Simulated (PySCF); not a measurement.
HF2 (SMILES F.[F-]), charge -1, singlet, at a GFN2-xTB geometry; MP2/pcseg-0 in PySCF.

The PySCF input:
```python
from pyscf import gto, scf, mp

mol = gto.M(
    atom='''
F    -0.00000000   -0.00000000   -1.14069843
H     0.00000000    0.00000000    0.00000000
F     0.00000000    0.00000000    1.14069843
''',
    basis='pcseg-0',
    charge=-1,
    verbose=4,
)

mf = scf.RHF(mol)
mf.kernel()

pt = mp.MP2(mf, frozen=2)
pt.kernel()
print('E(MP2) = %.10f' % pt.e_tot)
```

Predict the main parts of the log of this PySCF run.


```
PySCF version 2.14.0

[INPUT] verbose = 4
[INPUT] num. atoms = 3
[INPUT] num. electrons = 20
[INPUT] charge = -1
[INPUT] spin (= nelec alpha-beta = 2S) = 0
[INPUT] symmetry False subgroup None
[INPUT] Mole.unit = angstrom
[INPUT] Symbol           X                Y                Z      unit          X                Y                Z       unit  Magmom
[INPUT]  1 F      0.000000000000   0.000000000000  -1.140698430000 AA    0.000000000000   0.000000000000  -2.155607623421 Bohr   0.0
[INPUT]  2 H      0.000000000000   0.000000000000   0.000000000000 AA    0.000000000000   0.000000000000   0.000000000000 Bohr   0.0
[INPUT]  3 F      0.000000000000   0.000000000000   1.140698430000 AA    0.000000000000   0.000000000000   2.155607623421 Bohr   0.0

nuclear repulsion = 27.1385197214833
number of shells = 5
number of NR pGTOs = 33
number of NR cGTOs = 20
basis = pcseg-0
ecp = {}

******** <class 'pyscf.scf.hf.RHF'> ********
method = RHF
initial guess = minao
damping factor = 0
level_shift factor = 0
DIIS = <class 'pyscf.scf.diis.CDIIS'>
diis_start_cycle = 1
diis_space = 8
diis_damp = 0
SCF conv_tol = 1e-09
SCF conv_tol_grad = None
SCF max_cycles = 50
direct_scf = True
direct_scf_tol = 1e-13
Set gradient conv threshold to 3.16228e-05
Initial guess from minao.
init E= -198.286139238342
  HOMO = -0.597649967197915  LUMO = 0.249597929091106  gap/eV = 23.05479
cycle= 1 E= -198.813724182613  delta_E= -0.528  |g|= 0.649  |ddm|= 1.01
  HOMO = -0.128227585019125  LUMO = 0.660453847078037  gap/eV = 21.46111
cycle= 2 E= -198.856061334449  delta_E= -0.0423  |g|= 0.302  |ddm|= 0.464
  HOMO = -0.200690373626451  LUMO = 0.645941864058802  gap/eV = 23.03804
cycle= 3 E= -198.867151766149  delta_E= -0.0111  |g|= 0.00982  |ddm|= 0.136
  HOMO = -0.198306883189957  LUMO = 0.647687951727169  gap/eV = 23.02069
cycle= 4 E= -198.867175889475  delta_E= -2.41e-05  |g|= 0.00132  |ddm|= 0.00984
  HOMO = -0.198017543248989  LUMO = 0.647702583458822  gap/eV = 23.01322
cycle= 5 E= -198.867176300396  delta_E= -4.11e-07  |g|= 0.000102  |ddm|= 0.00122
  HOMO = -0.198027131963749  LUMO = 0.647688998331023  gap/eV = 23.01311
cycle= 6 E= -198.86717630304  delta_E= -2.64e-09  |g|= 8.85e-06  |ddm|= 0.000116
  HOMO = -0.198024664468122  LUMO = 0.647689315115725  gap/eV = 23.01305
cycle= 7 E= -198.867176303067  delta_E= -2.65e-11  |g|= 1.16e-06  |ddm|= 1.49e-05
  HOMO = -0.198024596597406  LUMO = 0.647689447101663  gap/eV = 23.01305
Extra cycle  E= -198.867176303067  delta_E= -7.39e-13  |g|= 3.75e-07  |ddm|= 1.61e-06
converged SCF energy = -198.867176303067

******** <class 'pyscf.mp.mp2.RMP2'> ********
nocc = 8, nmo = 18
frozen orbitals 2
E(RMP2) = -199.117216531639  E_corr = -0.250040228571946
E(SCS-RMP2) = -199.110635785066  E_corr = -0.243459481998902
E_corr(same-spin) = -0.0652947603316539
E_corr(oppo-spin) = -0.184745468240292
E(MP2) = -199.1172165316
```
